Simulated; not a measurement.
`C=CCOC(F)(F)F` and `FC(F)(F)[O][GeH2][Cl]` differ in one atom or group.

PBE0-D4/def2-TZVP geometries, multiplicity 1. Each molecule was computed in one conformer, which needn't be the lowest.

Scalar relativity is left out up to krypton.

| property | `C=CCOC(F)(F)F` |
| --- | --- |
| size of the dipole moment (B3LYP/def2-TZVPP) / D | 2.56 |
| HOMO–LUMO gap (B3LYP/def2-TZVPP) / eV | 7.34 |
| size of the dipole moment (PBE/def2-TZVPP) / D | 2.41 |
| LUMO energy (B3LYP/def2-TZVPP) / eV | -0.60 |
| LUMO energy (ωB97M-V/def2-TZVPP) / eV | 1.78 |
| HOMO energy (ωB97M-V/def2-TZVPP) / eV | -10.45 |

Problem. Give the same properties after the change, and the shifts. (Estimate.)

Solution. The program gave:
```csv
property,`FC(F)(F)[O][GeH2][Cl]`,shift
size of the dipole moment (B3LYP/def2-TZVPP) / D,3.01,0.45
HOMO–LUMO gap (B3LYP/def2-TZVPP) / eV,8.30,0.96
size of the dipole moment (PBE/def2-TZVPP) / D,2.84,0.43
LUMO energy (B3LYP/def2-TZVPP) / eV,-0.85,-0.25
LUMO energy (ωB97M-V/def2-TZVPP) / eV,1.43,-0.35
HOMO energy (ωB97M-V/def2-TZVPP) / eV,-11.67,-1.22
```

With PBE0 the HOMO falls by 1.24 eV and the LUMO falls by 0.17 eV, so the gap widens by about 1.07 eV. PBE moves the HOMO by -0.98 eV and ωB97M-V by -1.22 eV. Dipoles are sizes alone; their direction can turn.

B3LYP here is the variant with VWN-RPA as its local correlation; programs differ in this.

Positive LUMOs are unbound, so they and the gaps depend on the basis.

Wall times of runs on species here (9 to 13 atoms): PBE0-D4/def2-TZVPP single point (2 runs), 1.9 to 3.7 s each; wB97M-V/def2-TZVPP single point (2 runs), 3.2 to 4.8 s each; PBE0-D4/def2-TZVP relaxation (2 runs), 25 to 31 s each. They ran on one NVIDIA H100 GPU, with 2 threads of AMD EPYC 7R13. The hosts and some GPUs were shared, and the program was a development build.
